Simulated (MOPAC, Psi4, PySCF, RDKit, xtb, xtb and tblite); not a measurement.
Two geometries of C5H16SSi2, SMILES C(C)(C)([SiH2][SiH2]SC)C, singlet, relaxed at GFN2-xTB with one dihedral held; other torsions can differ between them too.

Structure A

```
24

C     -0.8653    -1.7989    -0.6229
S     -2.2913    -0.6954    -0.8529
Si    -1.8708     0.7509     0.6862
Si     0.1920     1.7435     0.3256
C      0.0832     3.6446     0.5654
C     -0.4639     3.9610     1.9571
C     -0.8413     4.2564    -0.4869
C      1.4726     4.2637     0.4271
H     -0.8989    -2.2340     0.3714
H     -0.9463    -2.5810    -1.3703
H      0.0575    -1.2425    -0.7623
H     -3.0692     1.5786     0.5972
H     -1.9550     0.0022     1.9453
H      1.2010     1.2200     1.2657
H      0.7480     1.4970    -1.0173
H     -1.4659     3.5539     2.0878
H      0.1777     3.5421     2.7302
H     -0.5151     5.0391     2.1109
H     -0.4672     4.0628    -1.4903
H     -1.8473     3.8467    -0.4118
H     -0.9069     5.3366    -0.3548
H      2.1519     3.8610     1.1753
H      1.8916     4.0609    -0.5561
H      1.4257     5.3448     0.5587
```

Structure B

```
24

C      3.8789    -1.2908    -0.3930
S      2.1925    -0.7575    -0.8067
Si     1.8796     0.7216     0.7265
Si    -0.1992     1.6610     0.3905
C     -1.4625     1.0047     1.6820
C     -1.5621    -0.5177     1.5842
C     -1.0177     1.3875     3.0936
C     -2.8391     1.6126     1.4175
H      4.5569    -0.4467    -0.4734
H      4.1526    -2.0587    -1.1086
H      3.8962    -1.6962     0.6140
H      3.0244     1.6304     0.6023
H      2.1274    -0.0002     1.9827
H     -0.7504     1.4188    -0.9489
H     -0.1055     3.1200     0.5591
H     -0.5987    -0.9859     1.7814
H     -1.8894    -0.8215     0.5918
H     -2.2794    -0.9024     2.3095
H     -0.9448     2.4686     3.1959
H     -0.0464     0.9566     3.3306
H     -1.7357     1.0268     3.8303
H     -3.1961     1.3475     0.4248
H     -2.8015     2.6977     1.4864
H     -3.5646     1.2510     2.1464
```

Question: Which is lower in energy at the level B3LYP-D3(BJ)/def2-SVP // GFN2-xTB (Psi4), and by how much?

Answer: B is lower, by 1.64 kJ/mol (dihedral S2–Si3–Si4–C5: 135° in A, 105° in B).

E(B) − E(A) in kJ/mol at the other levels, on the same two geometries: GFN2-xTB (xtb and tblite) 1.09; MMFF94 // GFN2-xTB (RDKit) -6.63; B3LYP/def2-SVP // GFN2-xTB (Psi4) -3.02; PBE/def2-SVP // GFN2-xTB (Psi4) -2.06; PBE-D3(BJ)/def2-SVP // GFN2-xTB (Psi4) -1.26; UFF // GFN2-xTB (RDKit) -1.18; PM3, restricted, heats of formation // GFN2-xTB (MOPAC) 2.39; PM7, restricted, heats of formation // GFN2-xTB (MOPAC) -7.47; GFN1-xTB // GFN2-xTB (xtb) -0.43; restricted B3LYP/6-31G*, spherical d, density fitting // GFN2-xTB (PySCF) -2.60; restricted LDA (SVWN5)/6-31G*, spherical d, density fitting // GFN2-xTB (PySCF) -0.46.
